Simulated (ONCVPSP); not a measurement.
## BLYP ONCV dataset for W, scalar-relativistic all-electron reference.

Input for ONCVPSP 4.0.1:

```
# ATOM AND REFERENCE CONFIGURATION
# atsym  z   nc   nv     iexc    psfile
  W 74.00   10    4  -106131      upf
#
#   n    l    f
    1    0    2.00
    2    0    2.00
    2    1    6.00
    3    0    2.00
    3    1    6.00
    3    2   10.00
    4    0    2.00
    4    1    6.00
    4    2   10.00
    4    3   14.00
    5    0    2.00
    5    1    6.00
    5    2    4.00
    6    0    2.00
#
# PSEUDOPOTENTIAL AND OPTIMIZATION
# lmax
    3
#
#   l,   rc,      ep,       ncon, nbas, qcut
    0    2.00    0.00    4    7    6.90
    1    1.60    0.00    4    8   10.80
    2    2.80    0.00    5   10    5.50
    3    2.90    0.47    4    6    3.50
#
# LOCAL POTENTIAL
# lloc, lpopt,  rc(5),   dvloc0
    4    5    1.25    6.00
#
# VANDERBILT-KLEINMAN-BYLANDER PROJECTORs
# l, nproj, debl
    0    2    2.20
    1    1    1.70
    2    2    3.50
    3    2    3.80
#
# MODEL CORE CHARGE
# icmod, fcfact, rcfact
    0    0.00    0.00
#
# LOG DERIVATIVE ANALYSIS
# epsh1, epsh2, depsh
   -4.00    5.00    0.02
#
# OUTPUT GRID
# rlmax, drl
    6.00    0.01
#
# TEST CONFIGURATIONS
# ncnf
    4
# nvcnf
#   n    l    f
    4
    5    0    2.00
    5    1    6.00
    5    2    4.00
    6    0    1.00
#
    4
    5    0    2.00
    5    1    6.00
    5    2    4.00
    6    0    0.00
#
    4
    5    0    2.00
    5    1    6.00
    5    2    3.00
    6    0    0.00
#
    5
    5    0    2.00
    5    1    6.00
    5    2    3.00
    6    0    2.00
    6    1    1.00
#
```

Command:

```bash
oncvpsp.x < W.dat > W.out
```

Output (shortened: citation, most of the input echo, consistency checks and plot data are left out):

```
ONCVPSP  (Optimized Norm-Conservinng Vanderbilt PSeudopotential)
scalar-relativistic version 4.0.1

test_data: must have ncon+3 <= nbas <= ncon+5, l=   3
 for nproj=2
ERROR: test_data found   1 ERROR; stopping
```

The run stopped because the input breaks a rule of the program on the basis size: nbas must lie between ncon + 3 and ncon + 5.

The run took about 0.01 s on one core of a shared server CPU.
